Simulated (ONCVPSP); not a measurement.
neptunium (Np): ONCV pseudisation with PBEsol, scalar-relativistic reference atom.

| Item | Value |
| --- | --- |
| Element | neptunium |
| Generator | ONCVPSP 4.0.1 |
| Type | optimised norm-conserving Vanderbilt (ONCV) |
| Functional | PBEsol |
| Relativity | scalar-relativistic |
| Frozen core | [Xe] 4f14 5d10 |
| Valence charge | 15 |
| Reference configuration | 5f4 6s2 6p6 6d1 7s2 |
| Partial waves | 6s+7s: rc 2.35 bohr, ncon 4, nbas 7, qcut 4.9 1/bohr, 2 projectors; 6p: rc 2.05 bohr, ncon 4, nbas 9, qcut 4.4 1/bohr, 3 projectors, debl 3.9 Ha; 6d: rc 3.00 bohr, ncon 4, nbas 7, qcut 3.7 1/bohr, 2 projectors, debl 3.7 Ha; 5f: rc 1.75 bohr, ncon 4, nbas 8, qcut 11 1/bohr, local |
| Local potential | the f channel |
| Core correction | Teter function, fcfact 5.25, rcfact 1.05 |

All-electron outer shells of the reference configuration (PBEsol, scalar-relativistic, ld1.x):

```csv
shell,level (eV),outermost node (bohr),outermost maximum (bohr)
5d,-104.61,0.42,0.78
6s,-50.01,0.76,1.32
6p,-24.01,0.87,1.58
7s,-4.34,1.71,3.42
5f,-4.29,0.43,1.02
6d,-2.29,1.05,2.35
```

Estimate the cutoffs (Ha) at which the residual kinetic energy of the hardest occupied pseudo-wave falls to 1 and 0.1 mHa per electron.

42 Ha and 57 Ha.

What does a ghost test show?

Ghosts flagged at negative energy: s at -143.0 eV; GHOST(+) flagged for d at 108.4 eV, p at 175.4 eV. A true bound ghost makes a file unfit for plane-wave use.

Its largest configuration-test error is -61 meV (5f5 6s2 6p6 6d0 7s2). 1 of 4 tests not solved or not reliable.

The ONCVPSP run behind this took 6.1 s (wall time) on one thread (processor not recorded).
